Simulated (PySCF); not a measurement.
EPR parameters of C9H9

Compound: C9H9 (doublet state).
Z-matrix (Å and degrees, GFN2-xTB geometry), rows numbered from 1:
```
C 
C   1  1.3405
C   2  1.4647  1  131.21
C   3  1.5080  2  120.17  1   -34.94
C   4  1.4913  3   60.37  2   109.22
C   2  1.5029  1  105.22  3   179.90
C   6  1.5173  2  109.09  1    30.76
C   1  1.4825  2  103.59  3  -179.86
C   7  1.4691  6   61.05  2  -100.99
H   1  1.0702  2  131.00  3     0.06
H   3  1.0840  2  113.46  1   179.86
H   4  1.0789  3  117.24  5  -108.68
H   4  1.0796  3  118.06  5   108.81
H   5  1.0789  3  117.21  4   108.61
H   5  1.0796  3  118.11  4  -108.81
H   6  1.0819  2  121.76  1  -179.97
H   7  1.0688  6  135.36  9  -127.09
H   9  1.0688  6  135.24  7   127.00
```

The hyperfine couplings belong to this conformer and change with its torsions.

As a line formula: `C1=C(C2CC2)[C@@H]2[C@@H]3[C]1[C@@H]32` [radical].

The calculation used UKS B3LYP, pcH-1 on C H, non-relativistic, mean-field spin-orbit, GIAO (PySCF). Geometry: GFN2-xTB, one conformer, isolated molecule. A GFN2-xTB geometry isn't a minimum of the functional, and hyperfine couplings can be far from their values at a DFT geometry. Stability of the SCF solution: not tested.

| Quantity | Value |
| --- | --- |
| g1, g2, g3 | 2.00214, 2.00226, 2.00268 |
| g_iso | 2.00236 |
| Form of g | rhombic: the two nearest values differ by 22 % of g3 − g1 |
| ⟨S²⟩ | 0.7530 (exact 0.7500) |
| HOMO–LUMO gap, α and β orbitals | 5.72, 3.36 eV |
| Basis functions | 315 |

Hyperfine couplings atom by atom, in MHz; T1 to T3 are the principal values of the dipolar part:

```tsv
atom	isotope	a_iso	T1	T2	T3	Mulliken spin population
C1	13C	41.1	-8.2	-5.7	13.9	-0.01
C2	13C	41.5	-3.1	-2.2	5.3	0.02
C3	13C	5.4	-1.3	-1.3	2.6	0.01
C4	13C	-0.2	-0.2	-0.2	0.4	0.00
C5	13C	-0.2	-0.2	-0.2	0.4	0.00
C6	13C	80.0	-5.0	-4.3	9.2	0.04
C7	13C	-1.2	-6.5	-1.7	8.2	-0.03
C8	13C	424.1	-74.5	-68.1	142.6	0.95
C9	13C	-1.1	-6.5	-1.7	8.2	-0.03
H10	1H	5.3	-6.3	-5.2	11.5	0.00
H11	1H	5.2	-1.5	-0.2	1.7	0.00
H12	1H	0.3	-1.0	-0.8	1.8	0.00
H13	1H	0.3	-0.5	-0.4	0.9	0.00
H14	1H	0.3	-1.0	-0.8	1.8	0.00
H15	1H	0.3	-0.5	-0.4	0.9	0.00
H16	1H	55.2	-3.4	-1.9	5.3	0.03
H17	1H	8.5	-4.7	-4.0	8.7	0.00
H18	1H	8.5	-4.7	-4.0	8.7	0.00
```

The largest Mulliken spin population is on C8 (+0.95). The angles at C8 add up to 281.5°, so it is pyramidal.

Under fast tumbling the dipolar parts average out, and these isotropic splittings remain: 1 × 1H (H16, I = 1/2, 2 lines) with 1.97 mT, 2 × 1H (H17/H18, I = 1/2, 3 lines) with 0.30 mT, 1 × 1H (H10, I = 1/2, 2 lines) with 0.19 mT and 1 × 1H (H11, I = 1/2, 2 lines) with 0.18 mT.

Means are taken over nuclei equivalent by connectivity, which assumes that they swap fast.

The 13C coupling of C8 (424.1 MHz) shows only in satellite lines or after enrichment, since that isotope makes up about 1.07 % of natural carbon.

On AMD EPYC 9R45, one thread, shared host with 96 logical CPUs at a one-minute load of 44, this took 52 s wall (with the writing of density and orbital grids) and 0.97 GiB of memory at its peak.
